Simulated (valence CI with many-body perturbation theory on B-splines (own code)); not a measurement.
Energy levels of At⁵²⁺

Level of theory: relativistic CI+MBPT: five valence electrons over a frozen Dirac-Fock core [Ar] 3d10, radial functions for each j: 9 s, 9 p, 8 d, 6 f, 3 g, 1 h, with the one-electron correlation potential Σ1 (screened to all orders), the two-electron term Σ2, the three-electron term Σ3, Breit, model QED; selected single and double excitations, second order for the rest, scaled by the run's own slope (own B-spline code, finite nucleus).

The last digits are not significant, and no measured levels were compared; by estimate large intervals hold to a few tenths of a per cent, small ones and those within an open d or f shell to about a per cent. Among the levels kept, up to 670 cm⁻¹ of a level comes from second order outside the variational space, and about a tenth of that is noise between levels of different J, which matters for small intervals.

Levels 1 to 36 of 36, with energies above the lowest level, (4s^2 4p1/2^2 4p3/2) J=3/2. "Leading %" is the weight of the configuration and term that name the level; weights of strongly mixed levels are sums over their largest components and can fall short, so below about 35 % the name and the second component can differ from the true leading terms, or belong to a minority configuration. In the jj column 3d3/2^4 stands for four electrons in 3d with j = 3/2. Lifetimes count E1, E2, E3, M1 and M2 decay at the calculated energies, and are blank where another channel may lead or the interval is too uncertain; long ones can be off by a factor of two.

```
No.  Configuration  Term    J  E (Ry)  Leading %     Second component  Lifetime                     Leading jj
  1        4s2 4p3   2P°  3/2   0.000         48     27 % 4s2 4p3 2D°                4s^2 4p1/2^2 4p3/2 (99 %)
  2        4s2 4p3   4S°  3/2  14.221         55     44 % 4s2 4p3 2D°   14.3 ns      4s^2 4p1/2 4p3/2^2 (99 %)
  3     4s2 4p2 4d    2D  3/2  14.254         41   34 % 4s2 4p2 4d 4F   31.9 ps      4s^2 4p1/2^2 4d3/2 (99 %)
  4        4s2 4p3   2D°  5/2  14.705         99                        60.5 ns      4s^2 4p1/2 4p3/2^2 (99 %)
  5        4s2 4p3   2P°  1/2  15.325         99                        22.9 ns      4s^2 4p1/2 4p3/2^2 (99 %)
  6     4s2 4p2 4d    2D  5/2  17.964         33   20 % 4s2 4p2 4d 4D   2.35 ps      4s^2 4p1/2^2 4d5/2 (97 %)
  7         4s 4p4    4P  5/2  23.656         68       28 % 4s 4p4 2D   2.49 ps      4s 4p1/2^2 4p3/2^2 (95 %)
  8         4s 4p4    2S  1/2  25.007         60       26 % 4s 4p4 4P   1.22 ps      4s 4p1/2^2 4p3/2^2 (94 %)
  9         4s 4p4    2P  3/2  25.153         43       33 % 4s 4p4 2D    644 fs      4s 4p1/2^2 4p3/2^2 (89 %)
 10     4s2 4p2 4d    4F  5/2  28.390         46   46 % 4s2 4p2 4d 2F   49.6 ps  4s^2 4p1/2 4p3/2 4d3/2 (98 %)
 11     4s2 4p2 4d    4F  3/2  28.453         39   27 % 4s2 4p2 4d 4D   5.45 ps  4s^2 4p1/2 4p3/2 4d3/2 (98 %)
 12     4s2 4p2 4d    4D  1/2  28.462         80   15 % 4s2 4p2 4d 2P   47.0 ps  4s^2 4p1/2 4p3/2 4d3/2 (99 %)
 13     4s2 4p2 4d    2G  7/2  28.891         52   26 % 4s2 4p2 4d 2F    374 ps  4s^2 4p1/2 4p3/2 4d3/2 (98 %)
 14        4s2 4p3   2P°  3/2  29.634         51     28 % 4s2 4p3 2D°   5.08 ns            4s^2 4p3/2^3 (99 %)
 15     4s2 4p2 4d    2D  5/2  30.209         36   24 % 4s2 4p2 4d 2F    264 fs  4s^2 4p1/2 4p3/2 4d3/2 (94 %)
 16     4s2 4p2 4d    2D  3/2  30.368         35   26 % 4s2 4p2 4d 2P    197 fs  4s^2 4p1/2 4p3/2 4d3/2 (91 %)
 17     4s2 4p2 4d    2P  1/2  30.450         38   34 % 4s2 4p2 4d 4P    241 fs  4s^2 4p1/2 4p3/2 4d3/2 (95 %)
 18     4s2 4p2 4d    4D  7/2  31.476         48   36 % 4s2 4p2 4d 4F    713 ps  4s^2 4p1/2 4p3/2 4d5/2 (99 %)
 19     4s2 4p2 4d    2P  3/2  32.016         46   24 % 4s2 4p2 4d 4P   3.36 ps  4s^2 4p1/2 4p3/2 4d5/2 (96 %)
 20     4s2 4p2 4d    2G  9/2  32.027         63   37 % 4s2 4p2 4d 4F    388 ns  4s^2 4p1/2 4p3/2 4d5/2 (99 %)
 21     4s2 4p2 4d    2F  5/2  32.203         35   28 % 4s2 4p2 4d 2D   3.31 ps  4s^2 4p1/2 4p3/2 4d5/2 (96 %)
 22     4s2 4p2 4d    2D  5/2  33.187         38   36 % 4s2 4p2 4d 4P    760 fs  4s^2 4p1/2 4p3/2 4d5/2 (94 %)
 23     4s2 4p2 4d    2F  7/2  33.255         61   17 % 4s2 4p2 4d 4F   1.10 ps  4s^2 4p1/2 4p3/2 4d5/2 (96 %)
 24     4s2 4p2 4d    2D  3/2  33.487         61   21 % 4s2 4p2 4d 2P   1.61 ps  4s^2 4p1/2 4p3/2 4d5/2 (97 %)
 25     4s2 4p2 4d    2P  1/2  33.621         55   36 % 4s2 4p2 4d 2S   1.25 ps  4s^2 4p1/2 4p3/2 4d5/2 (96 %)
 26     4s2 4p2 4f   2F°  5/2  33.707         39  30 % 4s2 4p2 4f 4G°   3.00 ps      4s^2 4p1/2^2 4f5/2 (96 %)
 27     4s2 4p2 4f   2F°  7/2  34.813         34  17 % 4s2 4p2 4f 4F°   4.03 ps      4s^2 4p1/2^2 4f7/2 (96 %)
 28      4s 4p3 4d   4D°  5/2  37.672         29   21 % 4s 4p3 4d 4F°   14.9 ps  4s 4p1/2^2 4p3/2 4d3/2 (96 %)
 29      4s 4p3 4d   4D°  3/2  37.731         27   23 % 4s 4p3 4d 6D°   7.89 ps  4s 4p1/2^2 4p3/2 4d3/2 (97 %)
 30      4s 4p3 4d   4P°  1/2  37.749         46   29 % 4s 4p3 4d 6D°   17.7 ps  4s 4p1/2^2 4p3/2 4d3/2 (97 %)
 31      4s 4p3 4d   4F°  7/2  38.154         23   17 % 4s 4p3 4d 6D°   13.4 ps  4s 4p1/2^2 4p3/2 4d3/2 (91 %)
 32         4s 4p4    4P  3/2  38.386         75       15 % 4s 4p4 2D    795 fs        4s 4p1/2 4p3/2^3 (93 %)
 33      4s 4p3 4d   2D°  3/2  38.943         30   14 % 4s 4p3 4d 4F°   1.19 ps  4s 4p1/2^2 4p3/2 4d3/2 (88 %)
 34         4s 4p4    2D  5/2  39.153         67       26 % 4s 4p4 4P    784 fs        4s 4p1/2 4p3/2^3 (93 %)
 35      4s 4p3 4d   4D°  1/2  39.549         47   27 % 4s 4p3 4d 2P°    700 fs  4s 4p1/2^2 4p3/2 4d3/2 (94 %)
 36      4s 4p3 4d   2F°  5/2  39.580         33   22 % 4s 4p3 4d 4G°    535 fs  4s 4p1/2^2 4p3/2 4d3/2 (92 %)
```

The ionisation energy to 4s2 4p2 3P_0 of the next ion comes out as 3044.6 eV (NIST: 3042 ± 4 eV (theoretical)). All 36 levels together are meant to be complete up to 39.680 Ry.

Time and hardware: the run behind this took 77 s of wall time on one thread of Arm Neoverse V1. The host was shared with other jobs.
